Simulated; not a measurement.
Effect of the nuclear size on neutral roentgenium, [Rn] 5f14 6d10 7s1. Calculated with a radial shooting solver on a logarithmic mesh with Libxc functionals: Dirac Kohn-Sham, PBE, spin-unpolarised, spherical densities, finite nucleus; Fermi nuclear charge, rms radius 6.05 fm. The rms radius is varied about that value; shifts are against it.

rms radius (fm)  total energy shift (eV)  density at nucleus (e/bohr^3)  1s1/2 shift (meV)  2s1/2 shift (meV)  6s1/2 shift (meV)  6p1/2 shift (meV)  7s1/2 shift (meV)  6d5/2 shift (meV)  7p1/2 (empty) shift (meV)
5.3501                              -533                      3.577e+07            -191000             -40100               -199              -28.5              -21.0               3.75                     -0.843
5.7738                              -212                      3.338e+07             -75800             -16000              -79.1              -11.3              -8.36               1.49                     -0.337
6.0522                                 0                      3.199e+07              0.000              0.000              0.000              0.000              0.000              0.000                      0.000
6.609                                427                      2.953e+07             153000              32100                159               22.9               16.8              -3.01                      0.682
7.1174                               820                      2.761e+07             293000              61600                305               44.2               32.2              -5.78                       1.31

Slopes of the eigenvalues against <r^2> in GHz/fm^2, as finite differences over the two radii next to the reference (eigenvalue slopes, not the field-shift constants of lines): 1s1/2 5340000, 2s1/2 1120000, 6s1/2 5570, 6p1/2 802, 7s1/2 588, 6d5/2 -105, 7p1/2 (empty) 23.8.

Run times: 5 timed runs behind this took 0.32 to 0.34 s of wall time each (median 0.33 s), on one thread (processor not recorded).
